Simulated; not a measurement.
One start relaxed at several levels (unnamed code in def2-TZVP; PBE unrestricted, r2SCAN unrestricted, B3LYP (VWN5) unrestricted, PBE0 unrestricted): [C3H9Ge]+, multiplicity 1.

```xyz
13

C     -0.4020     1.4991    -0.1618
C     -0.2057     0.0489    -0.0156
C     -1.3012    -0.8603     0.1206
Ge     1.6979    -0.5854     0.0352
H     -1.3727     1.7194    -0.5800
H     -0.3239     1.9213     0.8385
H      0.4148     1.9558    -0.7364
H     -2.2784    -0.3844    -0.0417
H     -1.1164    -1.7044    -0.5715
H     -1.2275    -1.3536     1.0964
H      1.6512    -1.9823     0.7023
H      2.0029    -0.6907    -1.4002
H      2.4612     0.4166     0.7143
```
Charge +1, spin multiplicity 1.

Bonds are judged by distance (1.2 times the sum of covalent radii, 1.32 for bridging hydrogen, 1.5 where pieces are held stiffly; atoms across a flat four-ring of two O, N, S or halogen bridges, and doubly bridged s-block atoms, are not joined).

| level | first stationary point | lowering from it (kcal/mol) | final structure | point group | C–C bonds (Å) | C–Ge bonds (Å) | C–H bonds (Å) | lowest mode (cm⁻¹) | rough cost (core-s, shared machine) |
|---|---|---|---|---|---|---|---|---|---|
| PBE | minimum | 0.0 | same bonds | C1 | 1.449 to 1.450 | 2.016 | 1.099 to 1.123 | 42 | 600 |
| r2SCAN | minimum | 0.0 | same bonds | C1 | 1.444 to 1.445 | 2.002 | 1.091 to 1.116 | 48 | 800 |
| B3LYP (VWN5) | minimum | 0.0 | same bonds | C1 | 1.449 to 1.450 | 2.028 | 1.091 to 1.114 | 38 | 900 |
| PBE0 | minimum | 0.0 | same bonds | C1 | 1.442 to 1.443 | 2.011 | 1.091 to 1.116 | 43 | 800 |

No other multiplicity that converged ends lower. At the end point <S²> = 0.00.
